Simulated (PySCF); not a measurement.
Telling isomers of C₅H₉N₃Si apart by NMR

Theory: NMR shieldings at PBE0/pcSseg-1/GIAO, structure optimised with GFN2-xTB, in PySCF 2.14 (one computed conformer, no solvent model, non-relativistic, rapidly exchanging positions averaged).

δ = σ(ref) − σ, references computed at the same level: TMS for ¹H (31.72 ppm) and ¹³C (186.93 ppm). Where no couplings were computed, multiplicities follow the n + 1 count of equivalent neighbours, and m marks all less simple cases (inequivalent or close neighbours, rings, F or P nearby). Shifts are as computed. Against solution values, carbons near 30 ppm lie about +3 ppm off and those near 130 ppm about +5 ppm. Of 1309 compounds with measured shifts, 239 miss one by over three times the rms of a fit or turn the order of signals round; such compounds aren't used in these exercises. OH and NH positions are gas-phase values without hydrogen bonding to other molecules.

(1) Tabulate the signals of `CN[SiH2]c1ncccn1`, `CN[SiH2]c1ccncn1`, `CN[SiH2]c1cnccn1`, `[SiH3]n1nncc1C1CC1`, `CN[SiH2]c1cccnn1` and their relative energies.

(2) What is the quickest way to tell CN[SiH2]c1ccncn1 from [SiH3]n1nncc1C1CC1?

(3) What is the quickest way to tell CN[SiH2]c1ncccn1 from [SiH3]n1nncc1C1CC1?

(4) What is the quickest way to tell [SiH3]n1nncc1C1CC1 from CN[SiH2]c1cccnn1?

Results:

(1) 
```json
{"SMILES": "CN[SiH2]c1ncccn1", "carbon types": "1×C 3×CH 1×CH3", "δC": "182.7, 161.1, 125.5, 31.3", "δH": "9.01 (d, 2H), 7.25 (t, 1H), 5.27 (s, 2H), 2.98 (s, 3H), 1.29 (br s, 1H)", "E rel. (kcal/mol)": "0.0"}
{"SMILES": "CN[SiH2]c1ccncn1", "carbon types": "1×C 3×CH 1×CH3", "δC": "178.9, 164.1, 161.4, 131.9, 31.9", "δH": "9.61 (s, 1H), 8.94 (d, 1H), 7.30 (d, 1H), 5.19 (s, 2H), 2.98 (s, 3H), 0.11 (br s, 1H)", "E rel. (kcal/mol)": "1.8"}
{"SMILES": "CN[SiH2]c1cnccn1", "carbon types": "1×C 3×CH 1×CH3", "δC": "165.0, 157.8, 150.6, 150.4, 32.8", "δH": "9.24 (s, 1H), 8.92 (m, 1H), 8.79 (m, 1H), 5.34 (s, 2H), 2.95 (s, 3H), -0.12 (br s, 1H)", "E rel. (kcal/mol)": "5.4"}
{"SMILES": "[SiH3]n1nncc1C1CC1", "carbon types": "1×C 2×CH 2×CH2", "δC": "155.1, 129.6, 15.7, 10.1", "δH": "7.23 (s, 1H), 5.36 (s, 3H), 1.92 (m, 1H), 1.29 (m, 2H), 0.80 (m, 2H)", "E rel. (kcal/mol)": "36.7"}
{"SMILES": "CN[SiH2]c1cccnn1", "carbon types": "1×C 3×CH 1×CH3", "δC": "169.6, 155.0, 136.9, 128.0, 32.0", "δH": "9.53 (d, 1H), 8.03 (d, 1H), 7.43 (m, 1H), 5.50 (s, 2H), 2.66 (s, 3H), 0.21 (br s, 1H)", "E rel. (kcal/mol)": "23.1"}
```

Energies are electronic energies at PBE0/pcSseg-1 on these geometries, without zero-point or thermal terms, each for the one conformer computed, which needn't be the lowest.

(2) Count the carbon signals: 5 against 4. The first has a methyl carbon bonded to N (CH3) at 31.9 ppm, the second a three-membered-ring carbon (CH2) at 15.7 ppm. Their most deshielded carbons lie at 178.9 and 155.1 ppm. In the proton spectra the most deshielded non-exchanging signals are 9.61 (s, 1H) and 7.23 (s, 1H).

(3) Both give the same number of carbon signals, but DEPT or the intensities differ. The first has a methyl carbon bonded to N (CH3) at 31.3 ppm, the second a three-membered-ring carbon (CH2) at 15.7 ppm. Their most deshielded carbons lie at 182.7 and 155.1 ppm. In the proton spectra the most deshielded non-exchanging signals are 9.01 (d, 2H) and 7.23 (s, 1H).

(4) Count the carbon signals: 4 against 5. The first has a three-membered-ring carbon (CH2) at 15.7 ppm, the second a methyl carbon bonded to N (CH3) at 32.0 ppm. Their most deshielded carbons lie at 155.1 and 169.6 ppm. In the proton spectra the most deshielded non-exchanging signals are 7.23 (s, 1H) and 9.53 (d, 1H).

Cost: 5 timed runs behind this (PBE0/pcSseg-1 NMR shielding; inputs of 18 atoms) took 41 s to 2.7 min of wall time each (median 69 s), on one thread of Arm Neoverse N1 or Arm Neoverse V1 (where recorded). Some hosts were shared with other jobs.
